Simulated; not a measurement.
Program: an electronic-structure code. Geometries: PBE0-D4/def2-TZVP. ΔE: electronic, gas phase. CBS: MP2 limit from def2 TZ/QZ plus the TZ coupled-cluster correction, frozen cores. This one scheme is used for every species. Functionals use def2-TZVPP. Each species was taken in one conformer, which may not be the lowest.

`C=C1O[SiH]1N` + CH₃OH → `C=C1O[SiH]1OC` + NH₃  (ligand exchange at the Si–N bond)

| level | ΔE (kcal/mol) |
| --- | --- |
| B97M-V | -8.3 |
| CAM-B3LYP | -7.2 |
| MP2/def2-SVP | -6.4 |
| HF/def2-TZVPP | -7.4 |

(1) What does CCSD(T)/CBS give? (An estimate is asked.)

Largest T1 diagnostic among the species: 0.014.

## Answers

(1) Computed: -7.4 kcal/mol. The listed levels differ from it by -0.9, 0.2, 1.0, 0.0 kcal/mol.

At CCSD(T), def2-SVP lies +0.9 kcal/mol from the extrapolated value and def2-TZVPP −0.3 kcal/mol. Leaving LDA and LC-ωPBE aside and taking each functional with its dispersion term where it has one, the values, not all of them listed here, spread over 1.9 kcal/mol, from B97M-V to HSE06-D4.

CCSD(T)/CBS has its own doubt, a few kJ/mol and more with outer-core shells, so smaller differences from it don't rank the levels.

Wall times of runs on species here (4 to 12 atoms): PBE0-D4/def2-TZVPP single point (4 runs), 0.46 to 2 s each; PBE0-D4/def2-TZVP vibrational analysis (4 runs), 7.5 s to 1.9 min each. They ran on 2 to 4 threads of various AMD EPYC, Arm Neoverse and Intel Xeon processors (where recorded). Some hosts were shared with other jobs. The program was a development build.
